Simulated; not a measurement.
Reaction (atomization): `FC(Br)(Br)Br` → 3 Br• + C• + F•

Gas-phase electronic energies from the program, PBE0-D4/def2-TZVP geometries. CCSD(T)/CBS adds triple-zeta CCSD(T) − MP2 to the extrapolated MP2 energy (def2 sets, frozen cores). This one scheme is used for every species, atoms too. DFT in def2-TZVPP. B3LYP here is the variant with VWN-RPA as its local correlation; programs differ in this. HSE06 is defined as in plane-wave codes. No spin–orbit coupling; open shells (•) take unrestricted orbitals. Spin–orbit coupling would lower the free atoms: a little for C, F; clearly for Br. Bonds to Br are less sure, by a few kJ/mol each and by 10 to 20 or more in all where they break to atoms, as the def2 sets lack core-valence functions. Scalar relativity is left out up to krypton.

```
             level  ΔE (kcal/mol)  difference from CCSD(T)/CBS
       LDA (SPW92)          406.2                         89.4
            PBE-D4          339.7                         22.9
         revPBE-D4          323.3                          6.5
           BLYP-D4          315.1                         -1.7
         r2SCAN-D4          320.5                          3.7
            B97M-V          311.5                         -5.3
           PBE0-D4          319.8                          3.0
          B3LYP-D4          306.5                        -10.3
        r2SCAN0-D4          304.0                        -12.8
          HSE06-D4          320.4                          3.6
          BHLYP-D4          282.1                        -34.7
      CAM-B3LYP-D4          306.0                        -10.8
           ωB97M-V          310.4                         -6.4
            B2PLYP          304.0                        -12.8
               PBE          334.8                         18.0
            revPBE          310.3                         -6.5
              BLYP          304.3                        -12.5
            r2SCAN          319.5                          2.7
              PBE0          315.6                         -1.2
             B3LYP          298.3                        -18.5
           r2SCANh          312.5                         -4.3
           r2SCAN0          302.7                        -14.1
             BHLYP          274.8                        -42.0
         CAM-B3LYP          301.7                        -15.1
           LC-ωPBE          306.8                        -10.0
RPA@PBE/def2-TZVPP          265.5                        -51.3
       HF/def2-SVP          169.2                       -147.6
      MP2/def2-SVP          301.0                        -15.8
     CCSD/def2-SVP          271.1                        -45.7
  CCSD(T)/def2-SVP          280.8                        -36.0
     HF/def2-TZVPP          170.2                       -146.6
    MP2/def2-TZVPP          324.7                          7.9
   CCSD/def2-TZVPP          286.2                        -30.6
CCSD(T)/def2-TZVPP          300.2                        -16.6
     HF/def2-QZVPP          170.2                       -146.6
    MP2/def2-QZVPP          334.3                         17.5
SCS-MP2/def2-QZVPP          317.0                          0.2
      HF/CBS(def2)          170.2                       -146.6
     MP2/CBS(def2)          341.4                         24.6
    CCSD/CBS(def2)          302.8                        -14.0
       CCSD(T)/CBS          316.8                            0
```

Largest T1 diagnostic among the species: 0.009.

From PBE to PBE0 (25 % exact exchange), in def2-TZVPP and without D4, ΔE moves by −19.1 kcal/mol: exact exchange takes away binding that semilocal exchange gives to molecules. At CCSD(T), def2-SVP lies −36.0 kcal/mol from the extrapolated value and def2-TZVPP −16.6 kcal/mol: correlation converges slowly with the basis, and small sets miss more of it in the bonded molecule than in its fragments.

For atomizations the MP2-based limit and the directly extrapolated one differ by several kJ/mol either way, and by 10 to 25 for some Ge, Se and Sn compounds, so smaller differences from it don't rank the levels.

Wall-clock times of runs on species here (5 atoms): BLYP-D4/def2-TZVPP single point, 1.6 s; LC-wPBE/def2-TZVPP single point, 2.7 s; CAM-B3LYP-D4/def2-TZVPP single point, 3.9 s; B97M-V/def2-TZVPP single point, 7.5 s; MP2/def2-QZVPP single point, 20 s; CCSD(T)/def2-TZVPP single point, 3.2 min. They ran on 4 threads of Arm Neoverse V2. The hosts were shared, so the times are rough. The program was a development build.
